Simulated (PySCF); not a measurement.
Intended: OV (SMILES [O]=[V]), quartet, at a GFN2-xTB geometry (such geometries of metal compounds can be far from the true shape), CAMB3LYP/def2-SVP, TDA (PySCF).

Here is a job for PySCF.
```python
from pyscf import gto, scf, dft, tdscf

mol = gto.M(
    atom='''
V    -0.000000   -0.000000   -0.393109
O     0.000000    0.000000    1.130189
''',
    basis='def2-svp',
    charge=0,
    spin=3,
    verbose=4,
)

mf = dft.UKS(mol)
mf.xc = 'camb3lyp'
mf.max_cycle = 2
mf.kernel()
td = mf.TDA()
td.nstates = 5
td.kernel()
td.analyze()
```

The end of the log (the SCF part and the start of the state list left out):

```
      12b ->   18b      0.23268
      12b ->   19b      0.66649
      13b ->   18b     -0.66661
      13b ->   19b      0.23263
Excited State   3:      0.23629 eV   5247.12 nm  f=0.0000
      12b ->   18b      0.66661
      12b ->   19b     -0.23263
      13b ->   18b      0.23268
      13b ->   19b      0.66649
Excited State   4:      0.41480 eV   2989.00 nm  f=0.0000
      12b ->   16b      0.10316
      12b ->   17b     -0.12920
      13b ->   16b     -0.12920
      13b ->   17b     -0.10316
      14b ->   18b      0.96634
Excited State   5:      0.41494 eV   2988.01 nm  f=0.0000
      12b ->   16b      0.12891
      12b ->   17b      0.10292
      13b ->   16b      0.10292
      13b ->   17b     -0.12891
      14b ->   19b     -0.96647

** Transition electric dipole moments (AU) **
state          X           Y           Z        Dip. S.      Osc.
  1         0.0000     -0.0000      0.0792      0.0063      0.0000
  2        -0.0000     -0.0000     -0.0000      0.0000      0.0000
  3        -0.0000      0.0000     -0.0000      0.0000      0.0000
  4        -0.0000      0.0000      0.0000      0.0000      0.0000
  5         0.0000     -0.0000      0.0000      0.0000      0.0000

** Transition velocity dipole moments (imaginary part, AU) **
state          X           Y           Z        Dip. S.      Osc.
  1        -0.0000      0.0000      0.0018      0.0000      0.0004
  2        -0.0000     -0.0000     -0.0000      0.0000      0.0000
  3        -0.0000      0.0000     -0.0000      0.0000      0.0000
  4         0.0000     -0.0000      0.0000      0.0000      0.0000
  5         0.0000      0.0000      0.0000      0.0000      0.0000

** Transition magnetic dipole moments (imaginary part, AU) **
state          X           Y           Z
  1        -0.0000      0.0000      0.0000
  2        -0.0000      0.0001     -0.0000
  3         0.0001      0.0000     -0.0000
  4         0.0000      0.0000     -0.0000
  5        -0.0000     -0.0000     -0.0000
```

Question: Diagnose this run.

Answer: The response ran on an unconverged SCF. `mf.max_cycle = 2` stops the SCF after two cycles, and above the part shown the log warns: `WARN: Ground state SCF is not converged`. Mend: converge the SCF first.
```diff
 mf.xc = 'camb3lyp'
-mf.max_cycle = 2
 mf.kernel()
```
The mended run converges to -1019.01417 Eh.
